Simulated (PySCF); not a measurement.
A mixed set of molecules.

All values: B3LYP/def2-SVPD (PySCF) at PBE0-D3(BJ)/def2-SVP geometries, gas phase, one conformer each. Core orbitals are frozen in the response; Δα² is half the sum of the squared differences of the principal polarisabilities. The calculation is non-relativistic, for germanium too.

(1) Rank by dipole moment, lowest first.
A. `[CH3:1][CH:2]([CH3:3])[O:4][GeH:5]1[CH2:6][CH:7]=[CH:8][CH2:9]1` with C1–C2–O4–Ge5 148°, C2–O4–Ge5–C6 -169°
B. `[CH3:1][C@H:2]1[CH2:3][C@@:4]2([CH2:5][C@@H:6]2[O:7][GeH3:8])[CH2:9]1` with C5–C6–O7–Ge8 -163°
C. `[CH2:1]=[CH:2][CH2:3]/[C:4]([CH3:5])=[C:6](/[CH3:7])[O:8][GeH3:9]` with C1–C2–C3–C4 -116°, C2–C3–C4–C5 76°, C4–C6–O8–Ge9 -136°
D. `[CH3:1][C:2](=[O:3])[CH2:4][P:5]([CH3:6])[CH2:7][PH2:8]` with C1–C2–C4–P5 -154°, C2–C4–P5–C6 167°, C4–P5–C7–P8 60°, P5–C7–P8–H 64° and 159°

(2) Rank by mean static polarisability, lowest first.
A. `C[C@H]1C[C@@]2(C[C@@H]2[O][GeH3])C1`
B. `C=C(C/C=C\CC)[O][GeH3]`
C. `C=CC/C(C)=C(/C)[O][GeH3]`
D. `C[C@@]1([O][GeH3])C[C@H]2C[C@@H]1C2`
E. `C=CC/C(C)=C(\C)[O][GeH3]`
F. `CC(=O)CP(C)CP`

(3) Rank by polarisability anisotropy Δα, lowest first.
A. `[CH2:1]=[C:2]([CH2:3]/[CH:4]=[CH:5]\[CH2:6][CH3:7])[O:8][GeH3:9]` with C1–C2–C3–C4 -113°, C2–C3–C4–C5 -93°, C4–C5–C6–C7 -118°, C1–C2–O8–Ge9 8°
B. `[CH2:1]=[CH:2][CH2:3]/[C:4]([CH3:5])=[C:6](/[CH3:7])[O:8][GeH3:9]` with C1–C2–C3–C4 -116°, C2–C3–C4–C5 76°, C4–C6–O8–Ge9 -136°
C. `[CH3:1][C@H:2]1[CH2:3][C@@:4]2([CH2:5][C@@H:6]2[O:7][GeH3:8])[CH2:9]1` with C5–C6–O7–Ge8 -163°
D. `[CH3:1][CH:2]([CH3:3])[O:4][GeH:5]1[CH2:6][CH:7]=[CH:8][CH2:9]1` with C1–C2–O4–Ge5 148°, C2–O4–Ge5–C6 -169°
E. `[CH2:1]=[CH:2][CH2:3]/[C:4]([CH3:5])=[C:6](\[CH3:7])[O:8][GeH3:9]` with C1–C2–C3–C4 125°, C2–C3–C4–C5 95°, C4–C6–O8–Ge9 -132°
F. `[CH3:1][C@@:2]1([O:3][GeH3:4])[CH2:5][C@H:6]2[CH2:7][C@@H:8]1[CH2:9]2` with C1–C2–O3–Ge4 -79°

## Answers

(1) A (1.07 D), B (1.28 D), C (1.98 D), D (3.58 D).

(2) D (16.48 Å³), A (17.06 Å³), F (17.65 Å³), B (18.22 Å³), E (18.47 Å³), C (18.81 Å³).

(3) F (3.08 Å³), C (3.54 Å³), D (4.03 Å³), E (6.21 Å³), A (6.71 Å³), B (9.54 Å³).

All values together:

| SMILES | formula | μ (D) | HOMO (eV) | LUMO (eV) | α (Å³) | Δα (Å³) | electrons | α per electron (Å³) | ΔSCF removal energy (eV) |
| --- | --- | --- | --- | --- | --- | --- | --- | --- | --- |
| CC(C)[O][GeH]1[CH2]C=C[CH2]1 | C7H14GeO | 1.07 | -6.94 | 0.14 | 17.18 | 4.03 | 96 | 0.179 | – |
| C[C@@H]1C[C@H]([O][GeH3])C12CC2 | C7H14GeO | 1.13 | -7.10 | -0.11 | 17.04 | 3.76 | 96 | 0.177 | 8.95 |
| CC(=O)CP(C)CP | C5H12OP2 | 3.58 | -6.45 | -0.89 | 17.65 | 5.00 | 80 | 0.221 | 8.41 |
| C=CC/C(C)=C(/C)[O][GeH3] | C7H14GeO | 1.98 | -5.84 | -0.29 | 18.81 | 9.54 | 96 | 0.196 | 7.74 |
| C[C@H]1C[C@@]2(C[C@@H]2[O][GeH3])C1 | C7H14GeO | 1.28 | -6.71 | -0.15 | 17.06 | 3.54 | 96 | 0.178 | 8.65 |
| C[C@@]1([O][GeH3])C[C@H]2C[C@@H]1C2 | C7H14GeO | 1.09 | -7.35 | -0.03 | 16.48 | 3.08 | 96 | 0.172 | 9.31 |
| C=C(C/C=C\CC)[O][GeH3] | C7H14GeO | 1.16 | -6.34 | -0.28 | 18.22 | 6.71 | 96 | 0.190 | 8.29 |
| C=CC/C(C)=C(\C)[O][GeH3] | C7H14GeO | 1.24 | -5.80 | -0.30 | 18.47 | 6.21 | 96 | 0.192 | 7.69 |
| C[C@H]1C[C@]2(C[C@@H]2[O][GeH3])C1 | C7H14GeO | 0.98 | -6.89 | -0.12 | 17.13 | 4.17 | 96 | 0.178 | 8.80 |

Conformers: `[CH3:1][CH:2]([CH3:3])[O:4][GeH:5]1[CH2:6][CH:7]=[CH:8][CH2:9]1` with C1–C2–O4–Ge5 148°, C2–O4–Ge5–C6 -169°; `[CH3:1][C@@H:2]1[CH2:3][C@H:4]([O:5][GeH3:6])[C:7]12[CH2:8][CH2:9]2` with C3–C4–O5–Ge6 80°; `[CH3:1][C:2](=[O:3])[CH2:4][P:5]([CH3:6])[CH2:7][PH2:8]` with C1–C2–C4–P5 -154°, C2–C4–P5–C6 167°, C4–P5–C7–P8 60°, P5–C7–P8–H 64° and 159°; `[CH2:1]=[CH:2][CH2:3]/[C:4]([CH3:5])=[C:6](/[CH3:7])[O:8][GeH3:9]` with C1–C2–C3–C4 -116°, C2–C3–C4–C5 76°, C4–C6–O8–Ge9 -136°; `[CH3:1][C@H:2]1[CH2:3][C@@:4]2([CH2:5][C@@H:6]2[O:7][GeH3:8])[CH2:9]1` with C5–C6–O7–Ge8 -163°; `[CH3:1][C@@:2]1([O:3][GeH3:4])[CH2:5][C@H:6]2[CH2:7][C@@H:8]1[CH2:9]2` with C1–C2–O3–Ge4 -79°; `[CH2:1]=[C:2]([CH2:3]/[CH:4]=[CH:5]\[CH2:6][CH3:7])[O:8][GeH3:9]` with C1–C2–C3–C4 -113°, C2–C3–C4–C5 -93°, C4–C5–C6–C7 -118°, C1–C2–O8–Ge9 8°; `[CH2:1]=[CH:2][CH2:3]/[C:4]([CH3:5])=[C:6](\[CH3:7])[O:8][GeH3:9]` with C1–C2–C3–C4 125°, C2–C3–C4–C5 95°, C4–C6–O8–Ge9 -132°; `[CH3:1][C@H:2]1[CH2:3][C@:4]2([CH2:5][C@@H:6]2[O:7][GeH3:8])[CH2:9]1` with C5–C6–O7–Ge8 76°.

A dash marks a removal energy that wasn't run or isn't settled.

**Question.** By how much does the ΔSCF value exceed −ε(HOMO) over the species that have both?

**Answer.** By 1.85 to 1.96 eV, 1.92 eV on average, over 8 species.

Timing: 9 timed runs behind this (TDDFT B3LYP/def2-SVPD; inputs of 20 to 23 atoms) took 3.9 to 13 min of wall time each (median 9.3 min), on one thread of various Arm Neoverse processors. The hosts were shared with other jobs, which can slow a run.
